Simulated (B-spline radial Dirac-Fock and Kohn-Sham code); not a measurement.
## Photoionisation of dubnium ions at Ga Kα (9251.7 eV)

These are calculated numbers from a radial finite-basis atomic code; the model is independent-particle photoionisation in a Dirac-Hartree-Slater potential with a Latter tail, all multipoles, thresholds from Dirac-Fock ΔSCF. Cross sections in kb; a dash marks an empty subshell or a threshold above the photon energy.

```tsv
ion	configuration	total	4p1/2	4f7/2	5f5/2	6p3/2	7s
Db	[Rn] 5f14 6d3 7s2	136.1	3.03	2.08	0.276	0.283	0.0162
Db⁺	[Rn] 5f14 6d2 7s2	136.1	3.03	2.08	0.276	0.288	0.0196
Db⁵⁺	[Rn] 5f14	136.1	3.03	2.08	0.280	0.315	–
```
